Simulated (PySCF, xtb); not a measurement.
In(H)2(OH)(NH3) (H6InNO), SMILES N.[OH][InH2] (of its parts, which are bonded in the computed structure), neutral, multiplicity 1.

Harmonic wavenumbers (cm⁻¹) from GFN2-xTB (xtb 6.7.1) at its own minimum, in rising order: 43, 145, 184, 258, 262, 373, 399, 422, 434, 475, 590, 643, 1183, 1484, 1498, 1624, 1669, 3357, 3387, 3400, 3693.

Q: What does PBE0-D3(BJ)/def2-SVP (PySCF 2.14.0) give at its own minimum? (An estimate is asked for; the answer gives what the named calculation found.)

A: 140, 206, 254, 293, 313, 398, 539, 564, 575, 595, 671, 741, 1126, 1597, 1653, 1777, 1800, 3365, 3590, 3661, 3921. Paired by order, the mean absolute difference is 113 cm⁻¹ and the zero-point energies are 36.5 and 39.7 kcal/mol.
